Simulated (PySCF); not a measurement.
**Trend along the sixth-period p block: MF molecules**

CCSD(T) with double-zeta basis sets in PySCF, for the lowest determinant that a PBE0 search found; no spin–orbit coupling. De refers to high-spin ground-configuration atoms.

```tsv
M	basis	reference, frozen orbitals	state (unpaired electrons)	Re (Å)	ωe (cm⁻¹)	De (eV)
Tl	def2-SVP	RHF, 5	singlet (closed shell)	2.095	516	4.55
Pb	def2-SVP	UHF, 5	doublet (π ↑)	2.069	549	3.90
Bi	def2-SVP	UHF, 5	triplet (π ↑↑)	2.055	564	3.03
At	def2-SVP	RHF, 5	singlet (closed shell)	2.058	557	2.18
```

The shortest bond is that of BiF (2.055 Å), the longest that of TlF (2.095 Å). TlF is bound most strongly (4.55 eV) and AtF least (2.18 eV).

The state changes along the series, so neighbouring rows are not always alike in their bonding.

Correlated steps freeze 5 core orbitals. Correlated levels converge slowly with the basis: in double zeta they bind strong bonds too weakly, by up to about 1 eV, and carry superposition errors of some tenths. These are scalar-relativistic numbers at best; spin–orbit coupling would shift them, the dissociation energy most. Where the molecule has an RHF reference, its open-shell atoms are computed with UHF. States were picked by a PBE0 search and need not be the measured ground states.
